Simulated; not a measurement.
Computed with an electronic-structure code on PBE0-D4/def2-TZVP structures; ΔE is electronic, products minus reactants. CCSD(T)/CBS adds triple-zeta CCSD(T) − MP2 to the extrapolated MP2 energy (def2 sets, frozen cores). Functionals use def2-TZVPP. One conformer a species, not always the lowest.

`CCCSCC` + `OC(F)(F)F` → `CCOC(F)(F)F` + `CCCS`  (substitution at a C–S bond)

Q: Is it downhill or uphill in electronic energy at CCSD(T)/CBS, and by how much? (Best estimate.)

A: the program gave: Uphill: ΔE = +0.29 eV.

Q: What do these levels give: PBE-D4, PBE0-D4, ωB97X-V, B2PLYP, PBE, PBE0, HF/def2-TZVPP, SCS-MP2/def2-TZVPP, SCS-MP2/def2-QZVPP, HF/CBS(def2), MP2/CBS(def2), CCSD/CBS(def2)? (Estimate.)

A: the program gave: PBE-D4 0.30, PBE0-D4 0.31, ωB97X-V 0.22, B2PLYP 0.23, PBE 0.27, PBE0 0.27, HF/def2-TZVPP 0.11, SCS-MP2/def2-TZVPP 0.28, SCS-MP2/def2-QZVPP 0.30, HF/CBS(def2) 0.11, MP2/CBS(def2) 0.39, CCSD/CBS(def2) 0.27 eV.

Largest T1 diagnostic among the species: 0.011.

In def2-TZVPP, CCSD(T) changes the Hartree–Fock value by +0.15 eV (the triples alone add +0.02 eV) and MP2 changes it by +0.25 eV. The D4 term adds +0.06 eV with B3LYP and +0.04 eV with PBE0; it sums over pairs of atoms, weighted by their polarisabilities, and B3LYP, whose exchange is more repulsive, gets the larger term.

B3LYP here is the variant with VWN-RPA as its local correlation; programs differ in this.

Wall-clock times of runs on species here: PBE0-D4/def2-TZVP vibrational analysis (2 runs), 60 s to 1.7 min each. They ran on 2 threads (processor not recorded), plus one NVIDIA H100 GPU for one of the runs. Some shared GPUs; development build.
